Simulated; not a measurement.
Two isomers of C8H16: A = `CC[C@@H]1CCC[C@H]1C`, B = `C[C@@H]1CCC[C@@H](C)C1`.

Program: an electronic-structure code. Geometries: PBE0-D4/def2-TZVP. ΔE: electronic, gas phase. CCSD(T)/CBS is the MP2 limit (def2-TZVPP, def2-QZVPP) plus CCSD(T) − MP2 in def2-TZVPP, frozen cores. Functionals use def2-TZVPP. B3LYP here is the variant with VWN-RPA as its local correlation; programs differ in this. One conformer a species, not always the lowest.

Q: Which is lower in electronic energy at CCSD(T)/CBS, and by how much? (Estimate.)

A: the program gave: B, by 5.0 kcal/mol.

Q: Give E(B) − E(A) in kcal/mol with LDA (SPW92), ωB97M-V, CCSD(T)/def2-SVP, r2SCAN-D4, CCSD/def2-TZVPP, B3LYP, BLYP-D4. (Best estimate.)

A: The calculation gave: LDA (SPW92) -5.8, ωB97M-V -4.8, CCSD(T)/def2-SVP -5.7, r2SCAN-D4 -5.0, CCSD/def2-TZVPP -4.9, B3LYP -3.7, BLYP-D4 -4.8. None reverses the order clearly.

Largest T1 diagnostic: 0.009.

Leaving LDA and LC-ωPBE aside and taking each functional with its dispersion term where it has one, the values, not all of them listed here, spread over 0.9 kcal/mol, from BHLYP-D4 to B2PLYP. LDA lies −2.1 kcal/mol from PBE without D4. The D4 term adds −1.2 kcal/mol with B3LYP and −0.6 kcal/mol with PBE0; it sums over pairs of atoms, weighted by their polarisabilities, and B3LYP, whose exchange is more repulsive, gets the larger term.

Wall times of runs on species here (24 atoms): CCSD(T)/def2-SVP single point (2 runs), 3.1 to 3.5 s each; wB97M-V/def2-TZVPP single point (2 runs), 4.9 to 5.5 s each; r2SCAN-D4/def2-TZVPP single point (2 runs), 7 to 10 s each; PBE0-D4/def2-TZVP relaxation (2 runs), 24 to 35 s each. They ran on one NVIDIA H100 GPU, with 4 threads of AMD EPYC 7R13. The hosts and some GPUs were shared with other jobs. The program was a development build.
